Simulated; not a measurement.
Compare A (`BNC(C)C`) with its isomer B (`CCCBN`).

Isolated molecules relaxed with PBE0-D4/def2-TZVP; ΔE leaves out vibrations. CCSD(T)/CBS is the MP2 limit (def2-TZVPP, def2-QZVPP) plus CCSD(T) − MP2 in def2-TZVPP, frozen cores. DFT in def2-TZVPP. B3LYP here is the variant with VWN-RPA as its local correlation; programs differ in this. Each species was taken in one conformer, which may not be the lowest.

A:

Z-matrix (Å, degrees):
```
C
N 1 1.452
C 1 1.521 2 110.8
C 1 1.521 2 110.8 3 -124.3
H 1 1.094 2 105.9 3 117.9
B 2 1.382 1 127.4 3 -117.1
H 2 1.011 1 113.2 3 62.8
H 3 1.091 1 110.8 2 57.6
H 3 1.092 1 110.9 2 178.3
H 3 1.095 1 110.7 2 -62.3
H 4 1.092 1 110.9 2 -178.2
H 4 1.095 1 110.7 2 62.3
H 4 1.091 1 110.8 2 -57.6
H 6 1.199 2 118.9 1 -0.0
H 6 1.197 2 118.9 1 179.9
```

B:

```xyz
15

C    -1.049    0.486   -1.681
C     0.188    0.912   -0.907
C     0.130    0.550    0.581
B     0.215   -0.988    0.904
N     0.978   -1.461    1.967
H    -1.944    0.970   -1.278
H    -0.971    0.758   -2.737
H    -1.206   -0.593   -1.624
H     0.319    1.994   -1.015
H     1.076    0.458   -1.362
H    -0.824    0.921    0.987
H     0.910    1.097    1.126
H    -0.376   -1.810    0.257
H     1.514   -0.859    2.571
H     1.038   -2.434    2.213
```

Question: Which isomer does CCSD(T)/CBS put lower? Give the gap. (An estimate is asked.)

Answer: the program gave: B, by 9.9 kcal/mol.

Question: Give E(B) − E(A) in kcal/mol with PBE0-D4, CCSD/def2-TZVPP, B2PLYP, B3LYP, B3LYP-D4, CCSD(T)/def2-TZVPP, HF/def2-TZVPP. (Best estimate.)

Answer: the program gave: PBE0-D4 -10.6, CCSD/def2-TZVPP -9.9, B2PLYP -10.0, B3LYP -10.3, B3LYP-D4 -9.7, CCSD(T)/def2-TZVPP -9.5, HF/def2-TZVPP -9.8. None reverses the order clearly.

Largest T1 diagnostic: 0.011.

Wall-clock times of runs on species here (15 atoms): PBE0-D4/def2-TZVPP single point (2 runs), 2.5 to 2.7 s each; B3LYP-D4/def2-TZVPP single point (2 runs), 4.1 to 4.7 s each; PBE0-D4/def2-TZVP relaxation (2 runs), 14 to 37 s each; MP2/def2-QZVPP single point (2 runs), 25 to 27 s each; PBE0-D4/def2-TZVP vibrational analysis, 2.9 min; CCSD(T)/def2-TZVPP single point (2 runs), 10 to 11 min each. They ran on 4 threads of Arm Neoverse V2. The hosts were shared with other jobs. The program was a development build.
